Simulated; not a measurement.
MgMeEt (C₃H₈Mg). The state is a singlet with charge 0. Geometry PBE-D4/def2-SVP.

Cartesian coordinates in Å:
```
Mg -0.5011 0.6863 0.2840
C -1.3150 2.5902 -0.1275
H -1.9855 2.5753 -1.0147
H -0.5265 3.3468 -0.3337
H -1.9170 2.9775 0.7234
C 0.3296 -1.2345 0.6735
C 1.1948 -1.8364 -0.4499
H -0.5065 -1.9302 0.9185
H 0.9247 -1.1711 1.6142
H 1.6039 -2.8413 -0.1949
H 0.6270 -1.9644 -1.3974
H 2.0715 -1.1982 -0.6955
```

(1) Estimate the orbital energies around the gap (eV) with HF/6-31G, PBE-D4/def2-SVP, r2SCAN-D4/def2-TZVP, PBE0-D4/def2-TZVP, BHLYP-D4/def2-TZVP.

Answers

(1) 
```tsv
orbital	HF/6-31G	PBE-D4/def2-SVP	r2SCAN-D4/def2-TZVP	PBE0-D4/def2-TZVP	BHLYP-D4/def2-TZVP
HOMO−13	-61.57	-46.66	-47.79	-50.41	-54.55
HOMO−12	-61.57	-46.66	-47.78	-50.41	-54.55
HOMO−11	-61.45	-46.37	-47.46	-50.15	-54.36
HOMO−10	-26.66	-17.51	-18.70	-20.19	-22.45
HOMO−9	-23.83	-15.45	-16.55	-17.94	-20.04
HOMO−8	-21.65	-13.91	-14.87	-16.21	-18.17
HOMO−7	-15.40	-9.91	-10.39	-11.58	-13.05
HOMO−6	-14.80	-9.42	-9.86	-11.04	-12.49
HOMO−5	-13.63	-8.63	-9.06	-10.17	-11.55
HOMO−4	-13.63	-8.63	-9.05	-10.17	-11.55
HOMO−3	-13.04	-8.30	-8.64	-9.75	-11.06
HOMO−2	-12.35	-7.58	-7.96	-9.05	-10.40
HOMO−1	-10.22	-6.18	-6.39	-7.45	-8.59
HOMO	-8.74	-4.95	-5.18	-6.12	-7.19
LUMO	1.91	-1.02	-0.78	-0.56	-0.07
LUMO+1	2.00	-0.56	-0.23	0.04	0.60
LUMO+2	2.07	-0.48	-0.14	0.13	0.68
LUMO+3	4.10	1.44	1.67	1.67	2.20
LUMO+4	7.10	1.98	2.21	2.24	2.82
LUMO+5	7.11	2.71	2.70	2.79	3.34
```

Time and hardware: 5 timed runs behind this (inputs of 12 atoms) took 0.71 to 4.1 s of wall time each (median 3.4 s), on 4 threads of Intel Xeon at 2.5 GHz. Of these: PBE-D4/def2-SVP single point, 1.6 s; PBE0-D4/def2-TZVP single point, 3.4 s; BHLYP-D4/def2-TZVP single point, 3.6 s; r2SCAN-D4/def2-TZVP single point, 4.1 s. The times give a sense of scale, and aren't a controlled comparison. The hosts were shared, so the times are rough. The program was a development build.
